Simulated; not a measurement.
Cartesian coordinates in Å:
```
C -1.3002 -1.9408 -0.3673
Si -0.2931 -0.4362 0.1077
C 1.5179 -0.9058 0.2633
C -0.9024 0.2870 1.7199
C -0.4559 0.8713 -1.2387
In 1.0602 2.3434 -1.0371
Cl 2.7337 2.7732 -2.5924
Cl 1.3245 3.6628 0.8650
H -0.9456 -2.3746 -1.3059
H -1.2338 -2.7128 0.4045
H -2.3552 -1.6843 -0.4937
H 2.1222 -0.0804 0.6568
H 1.6460 -1.7426 0.9554
H 1.9421 -1.2073 -0.6987
H -1.9602 0.5563 1.6565
H -0.3441 1.1872 1.9921
H -0.7915 -0.4333 2.5349
H -0.3444 0.4534 -2.2422
H -1.4201 1.3835 -1.1801
```

Total charge 0; spin multiplicity 1. In takes the def2 core potential.

Q: List the B3LYP/def2-TZVPP orbital energies in eV. (An estimate is asked.)

A: Computed: Occupied: -2761.94, -2761.92, -1798.81, -277.19, -276.59, -276.48, -276.38, -256.66, -256.65, -195.67, -195.65, -195.56, -195.55, -195.54, -195.53, -143.33, -128.04, -98.66, -98.64, -98.63, -84.72, -84.50, -84.43, -22.53, -22.44, -21.87, -21.70, -21.66, -20.98, -20.51, -20.09, -18.98, -18.86, -18.65, -13.06, -12.10, -12.07, -11.76, -11.51, -11.47, -11.10, -10.94, -10.84, -9.60, -9.42, -8.94, -8.77, -8.71, -8.65, -8.49, -8.32, -7.88. Lowest empty: -1.88, -1.48, 0.34, 0.47, 0.92, 1.30, 1.47, 1.54.

B3LYP here is the variant with VWN-RPA as its local correlation; programs differ in this.
